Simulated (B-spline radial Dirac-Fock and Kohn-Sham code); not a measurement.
# How the binding energies of Po⁴⁸⁺ add up

System: polonium as Po⁴⁸⁺, configuration [Ar] 3d10 4s2 4p6; nuclear rms radius 5.5628 fm (A = 209).

The run's input, task.json:

```json
{"items": [{
  "Z": 84,
  "q": 48,
  "cfg": [[1, 0, 2], [2, 0, 2], [2, 1, 6], [3, 0, 2], [3, 1, 6], [3, 2, 10], [4, 0, 2], [4, 1, 6]],
  "A": 209,
  "rrms": 5.5628,
  "do": ["binding"]
}]}
```

Run with: `python xray_run.py task.json out`

Model: Dirac-Fock energy differences between relaxed states, corrected for Breit and QED terms. Program: a B-spline atomic structure program. The model has no electron correlation. Energies are counted from the vacuum level.

All terms are in eV, carry their sign (relaxation lowers the binding energy) and add up to the binding energy; ⟨r⟩ is the mean radius of the orbital in the initial state.

```csv
subshell,−ε (Koopmans),relaxation,Gaunt,retardation,QED,binding energy,⟨r⟩ (bohr)
K (1s),96205.3,-61.53,-391.14,37.54,-185.83,95604.4,0.016
L1 (2s),19533.2,-24.32,-46.47,3.58,-29.10,19436.9,0.065
L2 (2p1/2),18844.8,-29.11,-77.19,7.74,-1.14,18745.1,0.053
L3 (2p3/2),16381.6,-24.93,-51.34,11.41,-3.40,16313.3,0.062
M1 (3s),6582.6,-5.53,-9.89,0.81,-7.03,6560.9,0.165
M2 (3p1/2),6279.5,-6.37,-16.14,1.47,-0.46,6258.0,0.156
M3 (3p3/2),5700.2,-5.25,-10.59,2.46,-0.92,5685.9,0.172
M4 (3d3/2),5219.1,-7.10,-7.50,0.73,0.52,5205.7,0.149
M5 (3d5/2),5097.0,-6.61,-5.39,0.80,0.21,5086.0,0.154
N1 (4s),3074.4,-0.70,-3.25,0.34,-2.26,3068.6,0.334
N2 (4p1/2),2930.4,-0.81,-5.13,0.53,-0.14,2924.9,0.330
N3 (4p3/2),2743.1,-0.67,-3.41,0.88,-0.30,2739.7,0.353
```

For the deepest level, K (1s), the Breit terms make up -0.370 % of the binding energy, QED -0.194 % and orbital relaxation -0.064 %.

Going to the tabulated ground configuration of the next ion removes an electron from N3 (4p3/2), computed at 2739.7 eV. NIST lists 2740 ± 4 eV as the ionisation energy of this species (theoretical), +0.35 eV from the computed value, within the stated uncertainty.
